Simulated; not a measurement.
Values are calculated unless marked as measured or tabulated.
Db6+, 99 electrons, occupied as [Rn] 5f13.

Code: a radial shooting solver on a logarithmic mesh with Libxc functionals. Model: scalar-relativistic Kohn-Sham, BLYP, spin-polarised, spherical densities, finite nucleus; open shells are filled with parallel spins first (spin-orbit coupling, left out, can overturn this in heavy ions); Fermi nuclear charge, rms radius 5.96 fm (estimated from 0.836 A^(1/3) + 0.57 fm).

Energy parts (Ry):
part                        energy
total                  -78883.9000
kinetic                 99291.9590
electron-nucleus      -205109.0025
Hartree                 28137.4183
exchange-correlation    -1204.2749

Orbitals (lengths in bohr, moments of r in powers of bohr; r(max) is where P^2 peaks):
1s down: occ. 1; eigenvalue (Ry) -11885.95; <r> 0.01105; r(max) 0.006214; <r^4> 9.315e-08; <1/r> 159.7
1s up: occ. 1; eigenvalue (Ry) -11885.95; <r> 0.01105; r(max) 0.006214; <r^4> 9.315e-08; <1/r> 159.7
2s up: occ. 1; eigenvalue (Ry) -2350.361; <r> 0.04635; r(max) 0.03880; <r^4> 0.00001185; <1/r> 37.73
2s down: occ. 1; eigenvalue (Ry) -2350.361; <r> 0.04635; r(max) 0.03880; <r^4> 0.00001185; <1/r> 37.73
2p up: occ. 3; eigenvalue (Ry) -1843.494; <r> 0.04520; r(max) 0.03476; <r^4> 0.00001275; <1/r> 28.72
2p down: occ. 3; eigenvalue (Ry) -1843.493; <r> 0.04520; r(max) 0.03476; <r^4> 0.00001275; <1/r> 28.72
3s up: occ. 1; eigenvalue (Ry) -621.9121; <r> 0.1202; r(max) 0.1112; <r^4> 0.0004178; <1/r> 13.66
3s down: occ. 1; eigenvalue (Ry) -621.8975; <r> 0.1202; r(max) 0.1112; <r^4> 0.0004178; <1/r> 13.66
3p up: occ. 3; eigenvalue (Ry) -485.1850; <r> 0.1279; r(max) 0.1176; <r^4> 0.0005654; <1/r> 11.20
3p down: occ. 3; eigenvalue (Ry) -485.1691; <r> 0.1278; r(max) 0.1176; <r^4> 0.0005654; <1/r> 11.20
3d up: occ. 5; eigenvalue (Ry) -390.3247; <r> 0.1173; r(max) 0.09688; <r^4> 0.0004477; <1/r> 10.19
3d down: occ. 5; eigenvalue (Ry) -390.3119; <r> 0.1173; r(max) 0.09688; <r^4> 0.0004477; <1/r> 10.19
4s up: occ. 1; eigenvalue (Ry) -174.5691; <r> 0.2572; r(max) 0.2463; <r^4> 0.007942; <1/r> 5.991
4s down: occ. 1; eigenvalue (Ry) -174.5598; <r> 0.2572; r(max) 0.2463; <r^4> 0.007943; <1/r> 5.990
4p up: occ. 3; eigenvalue (Ry) -130.1780; <r> 0.2835; r(max) 0.2703; <r^4> 0.01204; <1/r> 5.039
4p down: occ. 3; eigenvalue (Ry) -130.1704; <r> 0.2835; r(max) 0.2703; <r^4> 0.01204; <1/r> 5.039
4d up: occ. 5; eigenvalue (Ry) -94.02807; <r> 0.2927; r(max) 0.2727; <r^4> 0.01469; <1/r> 4.532
4d down: occ. 5; eigenvalue (Ry) -94.01941; <r> 0.2927; r(max) 0.2727; <r^4> 0.01468; <1/r> 4.532
4f up: occ. 7; eigenvalue (Ry) -58.68100; <r> 0.2805; r(max) 0.2315; <r^4> 0.01412; <1/r> 4.187
4f down: occ. 7; eigenvalue (Ry) -58.66713; <r> 0.2805; r(max) 0.2315; <r^4> 0.01412; <1/r> 4.187
5s up: occ. 1; eigenvalue (Ry) -46.07727; <r> 0.5151; r(max) 0.4961; <r^4> 0.1223; <1/r> 2.806
5s down: occ. 1; eigenvalue (Ry) -46.03659; <r> 0.5150; r(max) 0.4960; <r^4> 0.1222; <1/r> 2.807
5p up: occ. 3; eigenvalue (Ry) -31.59379; <r> 0.5887; r(max) 0.5602; <r^4> 0.2138; <1/r> 2.349
5p down: occ. 3; eigenvalue (Ry) -31.54337; <r> 0.5885; r(max) 0.5600; <r^4> 0.2136; <1/r> 2.350
5d up: occ. 5; eigenvalue (Ry) -18.86340; <r> 0.6723; r(max) 0.6202; <r^4> 0.3891; <1/r> 1.989
5d down: occ. 5; eigenvalue (Ry) -18.80849; <r> 0.6722; r(max) 0.6200; <r^4> 0.3893; <1/r> 1.990
6s up: occ. 1; eigenvalue (Ry) -11.47453; <r> 1.088; r(max) 1.013; <r^4> 2.439; <1/r> 1.234
6s down: occ. 1; eigenvalue (Ry) -11.43463; <r> 1.090; r(max) 1.014; <r^4> 2.452; <1/r> 1.232
6p up: occ. 3; eigenvalue (Ry) -7.80406; <r> 1.334; r(max) 1.220; <r^4> 5.622; <1/r> 0.9739
6p down: occ. 3; eigenvalue (Ry) -7.77716; <r> 1.337; r(max) 1.221; <r^4> 5.664; <1/r> 0.9717
5f up: occ. 7; eigenvalue (Ry) -7.16032; <r> 0.8660; r(max) 0.7166; <r^4> 1.364; <1/r> 1.505
5f down: occ. 6; eigenvalue (Ry) -7.10870; <r> 0.8674; r(max) 0.7166; <r^4> 1.379; <1/r> 1.503

The highest occupied level is 5f down at -96.719 eV. Spin moment in Bohr magnetons: 1.

Time and hardware: the calculation behind this needed 0.18 s on one thread (processor not recorded).
